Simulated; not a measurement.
The osmium ion Os3+, 73 electrons, occupied as [Xe] 4f14 5d5 (the NIST ground configuration). All-electron calculation, scalar-relativistic Kohn-Sham, BLYP, spin-unpolarised, spherical densities, finite nucleus; Fermi nuclear charge, rms radius 5.4126 fm. Program: a radial shooting solver on a logarithmic mesh with Libxc functionals.

Unscreened Slater integrals over Kohn-Sham orbitals (hartree).

integral,value
"F0(5d,5d)",0.55950
"F2(5d,5d)",0.29196
"F4(5d,5d)",0.19340
"F0(5d,5p)",0.63964
"F2(5d,5p)",0.31474
"G1(5d,5p)",0.37549
"G3(5d,5p)",0.23228
"F0(5d,4f)",0.72183
"F2(5d,4f)",0.16834
"F4(5d,4f)",0.078735
"G1(5d,4f)",0.059300
"G3(5d,4f)",0.053933
"G5(5d,4f)",0.042634
"F0(5d,5s)",0.66531
"G2(5d,5s)",0.24198
"F0(5p,5p)",0.77616
"F2(5p,5p)",0.41881
"F0(5p,4f)",0.95253
"F2(5p,4f)",0.30071
"G2(5p,4f)",0.12377
"G4(5p,4f)",0.10215
"F0(5p,5s)",0.82830
"G1(5p,5s)",0.55262
"F0(4f,4f)",1.6524
"F2(4f,4f)",0.80861
"F4(4f,4f)",0.51225
"F6(4f,4f)",0.36997
"F0(4f,5s)",1.0705
"G3(4f,5s)",0.15835
"F0(5s,5s)",0.89608

Derived for the open shells (J is the average intra-shell exchange parameter used in DFT+U). 5d: Racah B = F2/49 - 5 F4/441 = 0.003766 hartree, C = 35 F4/441 = 0.01535 hartree, C/B = 4.08, F4/F2 = 0.662, J = (F2 + F4)/14 = 0.03467 hartree.

Timing: the run behind this took 0.2 s of wall time on one thread (processor not recorded).
